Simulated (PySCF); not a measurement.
C₂H₄, charge +1, doublet, geometry from GFN2-xTB (a state made from the parent by changing its charge; the spin is typed, not shown lowest). Base run: DF-BLYP/aug-cc-pVTZ (PySCF).

The PySCF input:
```python
from pyscf import gto, scf, dft
import numpy

mol = gto.M(
    atom='''
C    -0.65225698   -0.04060582    0.00295843
C     0.65225698    0.04060582   -0.00295843
H    -1.33013860    0.73875621    0.37284167
H    -1.23155843   -0.89823292   -0.36122265
H     1.33677212   -0.81125790    0.09455829
H     1.22492491    0.97073461   -0.10617731
''',
    basis='aug-cc-pvtz',
    charge=1,
    spin=1,
    verbose=4,
)
print('smallest overlap eigenvalue', numpy.linalg.eigvalsh(mol.intor('int1e_ovlp'))[0])

mf = dft.UKS(mol)
mf.xc = 'blyp'
mf = mf.density_fit(auxbasis='def2-universal-jkfit')
mf.kernel()
```

Variants of this job, named by their change (the threshold rows call `scf.addons.remove_linear_dep_(mf, threshold=t, lindep=t)`, so the trigger `lindep` is set to the same value):

```tsv
change	ΔE vs base (mEh)	basis functions	orbitals kept	SCF cycles	outcome
base	0.000	184	184	8	converged
remove_linear_dep_ threshold = 1e-5	0.000	184	184	8	converged
cart = on	-1.982	210	210	8	converged
remove_linear_dep_ threshold = 1e-6	0.000	184	184	8	converged
remove_linear_dep_ threshold = 1e-8	0.000	184	184	8	converged
remove_linear_dep_ threshold = 1e-4	-	184	-	50	not converged
remove_linear_dep_ threshold = 1e-3	-	184	-	50	not converged
remove_linear_dep_ threshold = 1e-2	-	184	-	50	not converged
```

Open shells are given as the SCF converged; they aren't shown to be the lowest states, and a large step between rows can be another state.
